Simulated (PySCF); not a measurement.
## Correlation energy of Mt⁸⁵⁺ (meitnerium, charge +85)

Starting occupation: [Ar] 3d6, 3d3/2 with m_j = -3/2, -1/2, +1/2, +3/2, 3d5/2 with m_j = +3/2, +5/2. Computed with PySCF 2.14 in an uncontracted even-tempered set (14 s from 37 bohr⁻², ratio 2.8; 13 p from 48 bohr⁻², ratio 2.8; 8 d from 48 bohr⁻², ratio 2.8; 3 f from 160 bohr⁻², ratio 3), with X2C-1e with screened-nucleus spin-orbit coupling, Gaussian nucleus. Frozen: [Ne]; 14 electrons correlated; the 58 highest virtual spinors left out.

MP2 pair energies summed by pair of shells (mhartree):

```json
{"pair": "3d3/2-3p3/2", "energy": "-99.42", "share (%)": "18.2"}
{"pair": "3p3/2-3p3/2", "energy": "-80.22", "share (%)": "14.7"}
{"pair": "3d3/2-3d3/2", "energy": "-65.76", "share (%)": "12.1"}
{"pair": "3d5/2-3p3/2", "energy": "-63.26", "share (%)": "11.6"}
{"pair": "3d3/2-3d5/2", "energy": "-62.73", "share (%)": "11.5"}
{"pair": "3p1/2-3p3/2", "energy": "-32.96", "share (%)": "6.0"}
{"pair": "3p3/2-3s1/2", "energy": "-28.89", "share (%)": "5.3"}
{"pair": "3d3/2-3s1/2", "energy": "-26.35", "share (%)": "4.8"}
{"pair": "3d3/2-3p1/2", "energy": "-25.52", "share (%)": "4.7"}
{"pair": "3p1/2-3s1/2", "energy": "-14.96", "share (%)": "2.7"}
{"pair": "3d5/2-3p1/2", "energy": "-12.56", "share (%)": "2.3"}
{"pair": "3d5/2-3s1/2", "energy": "-11.16", "share (%)": "2.0"}
{"pair": "3p1/2-3p1/2", "energy": "-8.62", "share (%)": "1.6"}
{"pair": "3s1/2-3s1/2", "energy": "-7.75", "share (%)": "1.4"}
{"pair": "3d5/2-3d5/2", "energy": "-5.50", "share (%)": "1.0"}
```

Total MP2 correlation energy: -545.65 mhartree.

At this charge the one-electron X2C treatment keeps the bare 1/r₁₂, with no two-electron picture change or Breit term. The effect here is smaller than on the frozen 1s shell.

Cost: the PySCF run behind this needed 2.2 s of wall time on one thread of Arm Neoverse N1. The host was shared with other jobs, which can slow a run. Work shared with other runs, such as the integrals, isn't counted.
